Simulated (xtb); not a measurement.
Here is a job for xtb.
```
$ xtb mol.xyz --gfn 2 --opt vtight --json

# file mol.xyz
4

Si     0.02349741     0.01698498    -0.00333730
O     -0.17806749     1.49395387    -0.01617729
H     -1.06142023    -1.05117102    -0.00836728
H      1.25309274    -0.57357776     0.00989528
```

Q: Give the HOMO-LUMO gap at the level GFN2-xTB run with xtb.

A: 4.76 eV

Q: What dipole moment does GFN2-xTB give?

A: 3.77 D

Q: Estimate the total energy at the end of the optimisation that GFN2-xTB returns for this input.

A: -6.8697 Eh
